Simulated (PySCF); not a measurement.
## C3H6BF3O: core ionisation energies

B(OCMe2)F3, C₃H₆BF₃O.
Cartesian coordinates in Å at the PBE0-D3(BJ)/def2-SVP level; atoms count from 1:
```
atom  x, y, z in Å
B1    -0.5213   -0.9503   -1.8690
O2    -0.4826   -0.9510   -0.1939
C3    -0.0093   -0.0484    0.5011
C4    -0.0526   -0.2034    1.9791
C5     0.5905    1.1778   -0.0884
H6     0.9687   -0.1248    2.3858
H7    -0.6259    0.6325    2.4123
H8    -0.5056   -1.1611    2.2597
H9    -0.1681    1.6615   -0.7231
H10    1.3956    0.8747   -0.7755
H11    0.9633    1.8691    0.6754
F12    0.7958   -0.8778   -2.2134
F13   -1.2353    0.1728   -2.1646
F14   -1.1326   -2.1152   -2.1423
```

Method: delta-SCF UKS SCAN, pcX-2 on the ionised atom, pcseg-1 elsewhere, spin-free X2C in PySCF 2.14.0. These are vertical core ionisation energies against the vacuum level, from separate self-consistent calculations with and without the core hole.

Give the core binding energies atom by atom.

```
    atom(s)                 environment  level  binding energy (eV)  above the level's lowest (eV)  count
         B1   boron bonded to 3 F and O   B 1s               199.80                           0.00      1
         O2    oxygen bonded to B and C   O 1s               539.91                           0.00      1
         C3  carbon bonded to 2 C and O   C 1s               295.10                          +2.78      1
      C4/C5  carbon bonded to C and 3 H   C 1s               292.32                           0.00      2
F12/F13/F14        fluorine bonded to B   F 1s               692.14                           0.00      3
```

The listed C 1s values span 2.78 eV, from C4/C5 (bonded to C and 3 H) to C3 (bonded to O and 2 C).

Which photon wavelength matches the C 1s of C4/C5 threshold?

λ = hc/E = 12398.42 eV Å / 292.32 eV = 42.414 Å.

Topologically equivalent atoms share the value of their first member; where this conformer doesn't relate them by symmetry, their own values could differ. The unrestricted hole states depart most from a pure doublet (⟨S²⟩ = 0.75; over 0.85 named) for C 1s of C3 (0.86), which makes this value less certain. One conformer (not necessarily the lowest) at the PBE0-D3(BJ)/def2-SVP geometry, without solvent, vibrations or thermal averaging.

The run took 2.1 min wall, 1.9 min CPU on one thread, Intel Xeon at 2.50 GHz (x86_64), no GPU (shared host), and the process peaked at 0.80 GiB of memory.
